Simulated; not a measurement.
Program: an electronic-structure code.

input.yaml

```yaml
crystal:
  periodic: [false, false, false]
  atoms:
    - { symbol: Ga, position_ang: [-0.167993, -0.102356, -0.133564] }
    - { symbol: O, position_ang: [0.116375, -0.290104, 1.639416] }
    - { symbol: H, position_ang: [-0.695851, -0.151771, 2.160165] }
    - { symbol: O, position_ang: [1.31731, -0.361618, -1.108367] }
    - { symbol: H, position_ang: [2.081132, -0.572369, -0.539031] }
    - { symbol: H, position_ang: [-1.519973, 0.244919, -0.831419] }
basis:
  gaussian: { orbitals: def2-SVP }
hamiltonian:
  xc: pbe
  dispersion: d4
md:
  timestep: 0.5
  n_steps: 25
  ensemble: npt_langevin
  temperature: 500.0
  initial_velocities: maxwell_boltzmann
  seed: 432076
  pressure: 1.0
```

Launched with:

```bash
$ dft run input.yaml --threads 1 --pin off --max-ram 2048MiB --backend cpu --events-out ev --progress --plain --runs-dir out
```

Question: What happens when this is run?

Answer: The input was rejected before any iteration.

```
Error: invalid value for `basis.gaussian`: such a run doesn't read md.pressure; remove what it names
```

The PBE-D4/def2-SVP dynamics run behind this (6 atoms in its input) lasted 0.02 s of wall time on one thread of Arm Neoverse V1. The host was shared, and the program was a development build.
